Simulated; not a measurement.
`C[N](C)[Ga]([OH])[F]` and `C[N](C)[Ga]([OH])[Cl]` differ in one atom or group.

PBE0-D4/def2-TZVP geometries, multiplicity 1. Each molecule was computed in one conformer, which needn't be the lowest.

Scalar relativity is left out up to krypton.

```
                             property  `C[N](C)[Ga]([OH])[F]`
HOMO energy (ωB97M-V/def2-TZVPP) / eV                   -8.93
LUMO energy (ωB97M-V/def2-TZVPP) / eV                    1.14
  LUMO energy (B3LYP/def2-TZVPP) / eV                   -1.02
  HOMO energy (B3LYP/def2-TZVPP) / eV                   -6.44
    LUMO energy (PBE/def2-TZVPP) / eV                   -1.62
HOMO–LUMO gap (B3LYP/def2-TZVPP) / eV                    5.41
```

Give the same properties after the change, and the shifts. (Estimate.)

The calculation gave: 
```csv
property,`C[N](C)[Ga]([OH])[Cl]`,shift
HOMO energy (ωB97M-V/def2-TZVPP) / eV,-8.89,0.04
LUMO energy (ωB97M-V/def2-TZVPP) / eV,1.21,0.07
LUMO energy (B3LYP/def2-TZVPP) / eV,-0.95,0.07
HOMO energy (B3LYP/def2-TZVPP) / eV,-6.40,0.04
LUMO energy (PBE/def2-TZVPP) / eV,-1.56,0.06
HOMO–LUMO gap (B3LYP/def2-TZVPP) / eV,5.45,0.04
```

B3LYP here is the variant with VWN-RPA as its local correlation; programs differ in this.

Positive LUMOs are unbound, so they and the gaps depend on the basis.

Wall times of runs on species here (13 atoms): PBE0-D4/def2-TZVPP single point (2 runs), 2.2 to 4.8 s each; wB97M-V/def2-TZVPP single point (2 runs), 6.5 to 14 s each; PBE0-D4/def2-TZVP relaxation (2 runs), 27 to 48 s each. They ran on one NVIDIA H100 GPU, with 2 threads of AMD EPYC 7R13. The hosts and some GPUs were shared, and the program was a development build.
